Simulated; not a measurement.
Saddle point of CH4AlClO, singlet (CH₄AlClO ([CH3][Al]([OH])[Cl]) → AlClO + CH₄; bonds formed: C2–H4; bonds broken: Al1–C2, O3–H4), PBE0-D4/def2-TZVP structure:

```
atom    x (Å)    y (Å)    z (Å)
 Al1  -0.8228   0.9694  -0.1850
  C2   0.5729  -0.6465   0.1540
  O3  -1.3611   0.2518  -1.5350
  H4  -0.2667  -0.5104  -0.8101
 Cl5  -0.6967   2.4152   1.2936
  H6   0.2179  -0.8744   1.1634
  H7   1.4612  -0.0096   0.2005
  H8   0.8951  -1.5956  -0.2813
```

Energies are electronic, without zero-point energy. Barriers and step energies count from the start structure reached by relaxing down the imaginary mode; all methods use the PBE0-D4 structures, on which another method's saddle can fall below an end. Program: an electronic-structure code. Basis: def2-TZVPP, with def2-QZVPP for the basis limit. Cores are frozen in the correlated methods. B3LYP uses VWN-RPA correlation. Extrapolation: Hartree–Fock as exp(−7.88 √X), correlation as X^−2.97.

```csv
method,barrier (kcal/mol),step energy (kcal/mol)
SPW92,58.08,55.93
PBE-D4,60.76,51.83
BLYP-D4,?,49.37
r2SCAN-D4,65.14,56.59
B97M-V,69.19,57.49
PBE0-D4,68.12,59.30
B3LYP-D4,68.70,55.96
r2SCAN0-D4,70.55,61.85
BHLYP-D4,76.77,63.50
CAM-B3LYP-D4,71.13,59.72
wB97X-V,71.44,60.50
wB97M-V,70.61,59.37
B2PLYP,?,55.35
PBE-QIDH,70.75,60.79
RPA on PBE,68.58,53.98
HF,88.79,70.45
MP2,?,55.39
CCSD,74.28,60.82
CCSD(T),70.52,57.65
```

(1) Fill in the withheld barriers. (Judge from chemistry; the value comes from the calculation.)

No T1 diagnostic of these runs exceeds 0.022.

Results:

(1) The calculation gives: B2PLYP 68.39; BLYP-D4 62.88; MP2 67.59 kcal/mol. Each is the energy of the saddle less that of the start structure, by the same method.

For comparison, the barrier by CCSD(T) at an estimated basis limit (MP2 extrapolated from triple and quadruple zeta, plus CCSD(T) − MP2 in triple zeta) is 70.46 kcal/mol.

Labels in which every atom is bracketed show which atoms are joined, not bond orders.

For scale, one of the runs: CCSD(T)/def2-TZVPP, 202 basis functions, launched by `dft run in.yaml --threads 4 --pin off --events-out ev --progress --plain --max-ram 9574MiB`. Hardware: 4 CPU threads of an Arm Neoverse V1, shared host. Wall time 48 s; peak host memory 2.4 GiB.
